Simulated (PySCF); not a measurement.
Ligand exchange on a metal centre used in film growth or etching (Ti NH2-CH3). All species are isolated molecules in the gas phase. One relaxed conformer stands for each flexible species; it need not be the lowest.

Level of theory: TPSSh-D3(BJ)/def2-TZVP // TPSS-D3(BJ)/def2-SVP (PySCF 2.14.0). 

```tsv
species	HOMO (eV)	charge on the central atom (meta-Löwdin) (e)	charge on the central atom (Mulliken) (e)	mean distance from the central atom to its bonded neighbours (Å)
0 of 4 NH2 replaced by CH3 ([Ti(NH2)4])	-6.01	[?]	1.58	1.900
1 of 4 NH2 replaced by CH3 ([Ti(NH2)3(CH3)])	-6.18	[?]	1.47	1.946
3 of 4 NH2 replaced by CH3 ([Ti(NH2)(CH3)3])	-6.54	1.27	[?]	2.035
4 of 4 NH2 replaced by CH3	[?]	1.30	1.19	2.079
```

**Question.** Fill in the missing entries.

**Answer.** 
- 0 of 4 NH2 replaced by CH3 ([Ti(NH2)4]), charge on the central atom (meta-Löwdin) (e): 1.22
- 1 of 4 NH2 replaced by CH3 ([Ti(NH2)3(CH3)]), charge on the central atom (meta-Löwdin) (e): 1.23
- 3 of 4 NH2 replaced by CH3 ([Ti(NH2)(CH3)3]), charge on the central atom (Mulliken) (e): 1.25
- 4 of 4 NH2 replaced by CH3, HOMO (eV): -6.78
